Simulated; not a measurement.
Values are calculated unless marked as measured or tabulated.
All-electron atom: No LXIV in [Kr] 4d3 (the NIST ground configuration).

Level of theory: non-relativistic Kohn-Sham, PBE, spin-polarised, spherical densities, point nucleus; open shells are filled with parallel spins first (spin-orbit coupling, left out, can overturn this in heavy ions); relativity is left out, which matters for an element this heavy (a radial shooting solver on a logarithmic mesh with Libxc functionals).

Energy parts (hartree):
total: -29506.5804
kinetic: 29504.2996
electron-nucleus: -63883.5401
Hartree: 5232.9395
exchange-correlation: -360.2794

Orbitals (lengths in bohr, moments of r in powers of bohr; r(max) is where P^2 peaks):
[
 {"orbital": "1s up", "occ.": "1", "eigenvalue (hartree)": "-4710.870", "<r^2>": "0.0002931", "r(max)": "0.009841", "<1/r>": "101.4"},
 {"orbital": "1s down", "occ.": "1", "eigenvalue (hartree)": "-4710.864", "<r^2>": "0.0002931", "r(max)": "0.009841", "<1/r>": "101.4"},
 {"orbital": "2s up", "occ.": "1", "eigenvalue (hartree)": "-946.2746", "<r^2>": "0.004455", "r(max)": "0.05307", "<1/r>": "24.19"},
 {"orbital": "2s down", "occ.": "1", "eigenvalue (hartree)": "-946.0451", "<r^2>": "0.004454", "r(max)": "0.05306", "<1/r>": "24.19"},
 {"orbital": "2p up", "occ.": "3", "eigenvalue (hartree)": "-922.9885", "<r^2>": "0.003262", "r(max)": "0.04102", "<1/r>": "24.23"},
 {"orbital": "2p down", "occ.": "3", "eigenvalue (hartree)": "-922.8106", "<r^2>": "0.003261", "r(max)": "0.04101", "<1/r>": "24.23"},
 {"orbital": "3s up", "occ.": "1", "eigenvalue (hartree)": "-341.0075", "<r^2>": "0.02554", "r(max)": "0.1413", "<1/r>": "9.796"},
 {"orbital": "3s down", "occ.": "1", "eigenvalue (hartree)": "-340.8709", "<r^2>": "0.02551", "r(max)": "0.1413", "<1/r>": "9.802"},
 {"orbital": "3p up", "occ.": "3", "eigenvalue (hartree)": "-329.9125", "<r^2>": "0.02311", "r(max)": "0.1320", "<1/r>": "9.758"},
 {"orbital": "3p down", "occ.": "3", "eigenvalue (hartree)": "-329.7854", "<r^2>": "0.02309", "r(max)": "0.1320", "<1/r>": "9.762"},
 {"orbital": "3d up", "occ.": "5", "eigenvalue (hartree)": "-309.6487", "<r^2>": "0.01723", "r(max)": "0.1023", "<1/r>": "9.690"},
 {"orbital": "3d down", "occ.": "5", "eigenvalue (hartree)": "-309.4757", "<r^2>": "0.01722", "r(max)": "0.1023", "<1/r>": "9.690"},
 {"orbital": "4s up", "occ.": "1", "eigenvalue (hartree)": "-168.4147", "<r^2>": "0.09344", "r(max)": "0.2876", "<1/r>": "5.030"},
 {"orbital": "4s down", "occ.": "1", "eigenvalue (hartree)": "-167.9536", "<r^2>": "0.09360", "r(max)": "0.2877", "<1/r>": "5.022"},
 {"orbital": "4p up", "occ.": "3", "eigenvalue (hartree)": "-163.2373", "<r^2>": "0.09066", "r(max)": "0.2817", "<1/r>": "4.984"},
 {"orbital": "4p down", "occ.": "3", "eigenvalue (hartree)": "-162.7666", "<r^2>": "0.09082", "r(max)": "0.2818", "<1/r>": "4.977"},
 {"orbital": "4d up", "occ.": "3", "eigenvalue (hartree)": "-154.0737", "<r^2>": "0.08285", "r(max)": "0.2643", "<1/r>": "4.892"},
 {"orbital": "4d down", "occ.": "0", "eigenvalue (hartree)": "-153.5831", "<r^2>": "0.08298", "r(max)": "0.2643", "<1/r>": "4.889"}
]

The highest occupied level is 4d up at -4192.6 eV. Summed over all electrons, <r^2> = 1.371 bohr^2, which gives a Langevin (diamagnetic) susceptibility term of -1.09 x 10^-6 cm^3/mol. Spin moment in Bohr magnetons: 3. Virial ratio -V/T = 2.00008. The density falls to 0.001 e/bohr^3 at r = 0.76 bohr. The spin density at the nucleus is -6.87 e/bohr^3 (1s -1.45, 2s -6.09, 3s -11.03, 4s 11.71). The electron density at the nucleus is 7.694e+05 e/bohr^3.

Cost: the run behind this took 0.12 s of wall time on one thread (processor not recorded).
